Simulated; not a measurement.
Reactions of BClFH₄NSi, SMILES `NB(F)[SiH2]Cl`.

Isolated molecules relaxed with PBE0-D4/def2-TZVP; ΔE leaves out vibrations. CCSD(T)/CBS adds triple-zeta CCSD(T) − MP2 to the extrapolated MP2 energy (def2 sets, frozen cores). This one scheme is used for every species, atoms too. Functionals use def2-TZVPP. B3LYP here is the variant with VWN-RPA as its local correlation; programs differ in this. Open shells (•) are unrestricted, without spin–orbit coupling. Spin–orbit coupling would lower the free atoms: a little for B, Cl, F, Si. Each species was taken in one conformer, which may not be the lowest.

| reaction | CCSD/CBS(def2) (eV) | r2SCAN-D4 (eV) | B3LYP-D4 (eV) |
| --- | --- | --- | --- |
| `NB(F)[SiH2]Cl` + H₂S → `NB(F)S` + `[SiH3]Cl` | -0.71 | -0.74 | -0.69 |
| `NB(F)[SiH2]Cl` + `[AlH2][NH][SiH3]` → `[SiH3][NH][AlH][SiH2]Cl` + `NBF` | -0.22 | -0.21 | -0.21 |
| `NB(F)[SiH2]Cl` + `F[Si](F)(S)Cl` → `F[Si](F)(Cl)S[SiH2]Cl` + `NBF` | -0.84 | -0.83 | -0.84 |
| `NB(F)[SiH2]Cl` + CH₄ → `C[SiH2]B(N)F` + HCl | 1.14 | 1.16 | 1.16 |
| `NB(F)[SiH2]Cl` + `C=N` → `C=N[SiH2]Cl` + `NBF` | -0.72 | -0.70 | -0.72 |
| `NB(F)[SiH2]Cl` → B• + Cl• + F• + 4 H• + N• + Si• | 33.40 | 34.07 | 33.97 |
| `NB(F)[SiH2]Cl` + `CCSC` → `CB(N)F` + `CCS[SiH2]Cl` | -1.39 | -1.41 | -1.36 |
| `NB(F)[SiH2]Cl` + `C[SiH2]O` → `C[SiH2]OB(N)F` + `[SiH3]Cl` | -1.49 | -1.44 | -1.45 |
| `NB(F)[SiH2]Cl` + `CCO` → `CCO[SiH2]Cl` + `NBF` | -1.33 | -1.26 | -1.30 |

Problem. Give the CCSD(T)/CBS values in the same order. (An estimate is asked.)

Solution. The calculation gave: -0.71, -0.22, -0.85, 1.13, -0.71, 33.90, -1.39, -1.45, -1.30 eV.

Largest T1 diagnostic: 0.014, for B•.

Wall-clock times of runs on species here (2 to 13 atoms): PBE0-D4/def2-TZVPP single point (21 runs), 0.2 to 8 s each on 2 to 4 threads, plus one NVIDIA H100 GPU for 2 of the runs; PBE0-D4/def2-TZVP vibrational analysis (16 runs), 1.5 s to 5.1 min each on 2 to 4 threads. They ran on various AMD EPYC, Arm Neoverse and Intel Xeon processors (where recorded). Some hosts and some GPUs were shared, so the times are rough. The program was a development build.
